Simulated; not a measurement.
The numbers below are computed, except where a source is named.
Es2+, 97 electrons, occupied as [Rn] 5f10 7p1 (not the ground configuration).

Level of theory: scalar-relativistic Kohn-Sham, r2SCAN, spin-polarised, spherical densities, finite nucleus; open shells are filled with parallel spins first (spin-orbit coupling, left out, can overturn this in heavy ions); meta-GGA in the generalised Kohn-Sham scheme; Fermi nuclear charge, rms radius 5.85 fm (estimated from 0.836 A^(1/3) + 0.57 fm) (a radial shooting solver on a logarithmic mesh with Libxc functionals).

Energy parts (hartree):
| part | energy |
|---|---|
| total | -33797.5473 |
| kinetic | 41074.9107 |
| electron-nucleus | -86703.3676 |
| Hartree | 12370.4645 |
| exchange-correlation | -539.5549 |

Orbitals (lengths in bohr, moments of r in powers of bohr; r(90%) holds 90 % of the orbital's charge):
1s up: occ. 1; eigenvalue (hartree) -5114.002; r(90%) 0.0228; <r^4> 1.313e-07; <r> 0.01220
1s down: occ. 1; eigenvalue (hartree) -5114.002; r(90%) 0.0228; <r^4> 1.313e-07; <r> 0.01220
2s up: occ. 1; eigenvalue (hartree) -986.2738; r(90%) 0.0802; <r^4> 0.00001729; <r> 0.05114
2s down: occ. 1; eigenvalue (hartree) -986.2737; r(90%) 0.0802; <r^4> 0.00001729; <r> 0.05114
2p up: occ. 3; eigenvalue (hartree) -796.5356; r(90%) 0.0799; <r^4> 0.00001709; <r> 0.04873
2p down: occ. 3; eigenvalue (hartree) -796.5351; r(90%) 0.0799; <r^4> 0.00001709; <r> 0.04873
3s up: occ. 1; eigenvalue (hartree) -255.9830; r(90%) 0.194; <r^4> 0.0006069; <r> 0.1321
3s down: occ. 1; eigenvalue (hartree) -255.9528; r(90%) 0.194; <r^4> 0.0006068; <r> 0.1321
3p up: occ. 3; eigenvalue (hartree) -204.0451; r(90%) 0.207; <r^4> 0.0007704; <r> 0.1381
3p down: occ. 3; eigenvalue (hartree) -204.0129; r(90%) 0.207; <r^4> 0.0007703; <r> 0.1381
3d up: occ. 5; eigenvalue (hartree) -163.8459; r(90%) 0.195; <r^4> 0.0006030; <r> 0.1263
3d down: occ. 5; eigenvalue (hartree) -163.8212; r(90%) 0.195; <r^4> 0.0006029; <r> 0.1263
4s up: occ. 1; eigenvalue (hartree) -68.85797; r(90%) 0.406; <r^4> 0.01179; <r> 0.2840
4s down: occ. 1; eigenvalue (hartree) -68.84420; r(90%) 0.406; <r^4> 0.01180; <r> 0.2840
4p up: occ. 3; eigenvalue (hartree) -51.89414; r(90%) 0.445; <r^4> 0.01702; <r> 0.3089
4p down: occ. 3; eigenvalue (hartree) -51.88595; r(90%) 0.445; <r^4> 0.01702; <r> 0.3089
4d up: occ. 5; eigenvalue (hartree) -36.50381; r(90%) 0.471; <r^4> 0.02102; <r> 0.3195
4d down: occ. 5; eigenvalue (hartree) -36.49306; r(90%) 0.471; <r^4> 0.02100; <r> 0.3195
4f up: occ. 7; eigenvalue (hartree) -20.87094; r(90%) 0.476; <r^4> 0.02171; <r> 0.3101
4f down: occ. 7; eigenvalue (hartree) -20.84643; r(90%) 0.476; <r^4> 0.02166; <r> 0.3101
5s up: occ. 1; eigenvalue (hartree) -16.46252; r(90%) 0.817; <r^4> 0.1975; <r> 0.5804
5s down: occ. 1; eigenvalue (hartree) -16.38122; r(90%) 0.815; <r^4> 0.1957; <r> 0.5790
5p up: occ. 3; eigenvalue (hartree) -11.08546; r(90%) 0.931; <r^4> 0.3316; <r> 0.6564
5p down: occ. 3; eigenvalue (hartree) -10.97368; r(90%) 0.929; <r^4> 0.3288; <r> 0.6547
5d up: occ. 5; eigenvalue (hartree) -5.83711; r(90%) 1.10; <r^4> 0.6367; <r> 0.7576
5d down: occ. 5; eigenvalue (hartree) -5.70537; r(90%) 1.10; <r^4> 0.6364; <r> 0.7564
5f up: occ. 7; eigenvalue (hartree) -1.03440; r(90%) 1.71; <r^4> 4.051; <r> 1.083
5f down: occ. 3; eigenvalue (hartree) -0.91175; r(90%) 1.77; <r^4> 4.605; <r> 1.105
6s up: occ. 1; eigenvalue (hartree) -3.02156; r(90%) 1.79; <r^4> 4.527; <r> 1.263
6s down: occ. 1; eigenvalue (hartree) -2.92362; r(90%) 1.82; <r^4> 4.757; <r> 1.276
6p up: occ. 3; eigenvalue (hartree) -1.71576; r(90%) 2.25; <r^4> 11.20; <r> 1.564
6p down: occ. 3; eigenvalue (hartree) -1.65470; r(90%) 2.28; <r^4> 11.74; <r> 1.585
7p up: occ. 1; eigenvalue (hartree) -0.46064; r(90%) 5.75; <r^4> 473.2; <r> 4.083

The highest occupied level is 7p up at -12.535 eV. The electron density at the nucleus is 1.255e+07 e/bohr^3 (large components only). The density falls to 0.001 e/bohr^3 at r = 4.64 bohr. Summed over all electrons, <r^2> = 67.18 bohr^2, which gives a Langevin (diamagnetic) susceptibility term of -53.2 x 10^-6 cm^3/mol. Spin moment in Bohr magnetons: 5. The spin density at the nucleus is -4.2 e/bohr^3 (1s -0.4, 2s -1.5, 3s -31.2, 4s 41.0, 5s -114.4, 6s 102.4).

Timing: the calculation behind this needed 0.31 s of wall time on one thread (processor not recorded).
